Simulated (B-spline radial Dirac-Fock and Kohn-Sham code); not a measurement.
**Electron momentum distribution of Cm⁷²⁺: Compton profiles**

System: the Cm⁷²⁺ ion, configuration 1s2 2s2 2p6 3s2 3p6 3d6.

The run's input, task.json:

```json
{"items": [{
  "Z": 96,
  "q": 72,
  "cfg": [[1, 0, 2], [2, 0, 2], [2, 1, 6], [3, 0, 2], [3, 1, 6], [3, 2, 6]],
  "A": 247,
  "rrms": 5.8153,
  "do": ["scatter"],
  "s": [0.0, 0.05, 0.06, 0.08, 0.1, 0.12, 0.15, 0.18, 0.23, 0.28, 0.35, 0.43, 0.53, 0.65, 0.81, 1.0, 1.23, 1.53, 1.88, 2.33, 2.88, 3.56, 4.39],
  "pz": [0, 0.1, 0.14, 0.21, 0.3, 0.43, 0.62, 0.89, 1.3, 1.8, 2.6, 3.8, 5.4, 7.8, 11.0, 16.0, 23.0, 34.0, 48.0, 69.0, 100.0],
  "hv_scatter": [1000, 5000, 10000, 17479.3, 30000, 100000, 200000, 500000]
}]}
```

Command: `python xray_run.py task.json out`

These are calculated numbers from a radial atomic solver; the model is the impulse approximation on Dirac-Fock orbitals of the configuration average with a finite nucleus. pz is in atomic units of momentum; subshell profiles are per electron, for a selection of subshells; open shells are spread over both j values by their weights.

```csv
pz,J total,J 2p1/2,J 3p1/2,J 3p3/2,J 3d5/2
5.4,0.5317,0.0118,0.0295,0.0323,0.0223
7.8,0.4850,0.0118,0.0273,0.0289,0.0221
11,0.4067,0.0117,0.0219,0.0215,0.0210
16,0.2841,0.0112,0.0117,0.00940,0.0167
23,0.1671,0.00982,0.00319,0.00236,0.00892
34,0.08065,0.00682,0.00121,0.00166,0.00228
48,0.03634,0.00359,0.00101,0.000983,0.000364
69,0.01413,0.00124,0.000415,0.000256,3.13e-05
100,0.005152,0.000300,9.93e-05,3.77e-05,1.76e-06
```

**Question.** What is the peak value J(0), and which subshell contributes most to it?

**Answer.** J(0) = 0.5761. The 3p3/2 subshell gives the largest part, 23 %.

Mean momentum ⟨p⟩ by subshell (a.u.): 1s1/2 121, 2s1/2 43.3, 2p1/2 55.8, 2p3/2 43.7, 3s1/2 22.3, 3p1/2 26.3, 3p3/2 22.8, 3d3/2 27.2, 3d5/2 26.2.
